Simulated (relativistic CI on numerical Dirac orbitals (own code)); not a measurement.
## Pu⁷³⁺: q coefficients

Computed by Dirac-Coulomb-Breit CI, KLI orbitals optimised for each configuration, derivatives by finite differences, unscaled Slater integrals, QED left out (own radial code, finite nucleus).

Configurations in the expansion (outside the closed core [Ne]): 3s2 3p6 3d3, 3s2 3p5 3d4, 3s 3p6 3d4, 3p6 3d5, 3s2 3p6 3d2 4s, 3s2 3p6 3d2 4p, 3s2 3p6 3d2 4d, 3s2 3p5 3d3 4s. Levels of other configurations are missing.

With x = (α/α₀)² − 1 an excitation energy changes as ω = ω₀ + qx; K = 2q/ω₀ is the relative enhancement. Terms are leading LS components, so labels can repeat.

Lowest level 3s2 3p6 3d3 2D_3/2.

```
              Level  ω₀ (cm⁻¹)   q (cm⁻¹)      K
 3s2 3p6 3d3 4F_5/2    1729667  1.891e+06   2.19
 3s2 3p6 3d3 4P_3/2    1796756  1.892e+06   2.11
 3s2 3p6 3d3 2H_9/2    1823387  1.859e+06   2.04
 3s2 3p6 3d3 2G_7/2    1839026  1.877e+06   2.04
 3s2 3p6 3d3 4P_1/2    1857613  1.889e+06   2.03
 3s2 3p6 3d3 2D_5/2    2140061  1.915e+06   1.79
3s2 3p5 3d4 2P°_3/2    3223158     329800  0.205
 3s2 3p6 3d3 4F_7/2    3550316  3.778e+06   2.13
 3s2 3p6 3d3 4F_9/2    3600599  3.767e+06   2.09
 3s2 3p6 3d3 4P_3/2    3671755  3.795e+06   2.07
3s2 3p6 3d3 2H_11/2    3695561   3.75e+06   2.03
 3s2 3p6 3d3 2P_1/2    3704310  3.791e+06   2.05
 3s2 3p6 3d3 4P_5/2    3707980  3.782e+06   2.04
```

At this charge energies of transitions that change n are usually good to better than 1 %, and those within a shell (Δn = 0) to a few per cent.
